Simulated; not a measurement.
Relaxations of different proposals for one formula. W(O)3. Multiplicity 3 throughout.

Atoms are numbered as in this geometry, which each start damages in one way:

```xyz
4

W      0.0000     0.0000     0.0000
O      1.5514    -0.3503    -0.6851
O     -0.5262    -0.8340     1.4235
O     -1.0252     1.1843    -0.7384
```
Charge 0, spin multiplicity 3.

Level of theory: B3LYP (VWN5)/def2-TZVP with def2 ECPs, unrestricted.

```
                                          start                                                                     first stationary point                   final structure  point group  ΔE (kcal/mol)
-  --------------------------------------------  -----------------------------------------------------------------------------------------  --------------------------------  -----------  -------------
A  every atom displaced at random, sigma 0.10 A                                                                                    minimum                        same bonds           Cs            0.0
B                all coordinates scaled by 0.88                                                                                    minimum                        same bonds           Cs            0.0
C                 bond W1-O3 stretched by 1.4 A  first-order saddle (C2v; mode on O; against the end: another conformation or arrangement)                        same bonds           Cs            0.0
D              positions of W1 and O4 exchanged                                                                                    minimum  formed O–O (bonds: 1 O–O, 3 O–W)           Cs           55.7
E                all coordinates scaled by 1.25  first-order saddle (C2v; mode on O; against the end: another conformation or arrangement)                        same bonds           Cs            0.0
F  every atom displaced at random, sigma 0.20 A                                                                                    minimum                        same bonds           Cs            0.0
G  every atom displaced at random, sigma 0.30 A                                                                                    minimum                        same bonds           Cs            0.0
```

A symmetric start tends to keep its symmetry and may stop on a saddle point; such points were followed down their imaginary modes. ΔE is the electronic energy of the final structure above the lowest one found. Bonds are judged by distance (1.2 times the sum of covalent radii, 1.32 for bridging hydrogen, 1.5 where pieces are held stiffly; atoms across a flat four-ring of two O, N, S or halogen bridges, and doubly bridged s-block atoms, are not joined). These are local relaxations, not a global search.
Spin–orbit coupling is left out, which matters for heavy atoms. The multiplicity was held at 3; other spin states were not compared, and one may lie lower.
B, D: The run left the plane of its flat start without a push: numerical noise or an electronic solution of lower symmetry broke it.
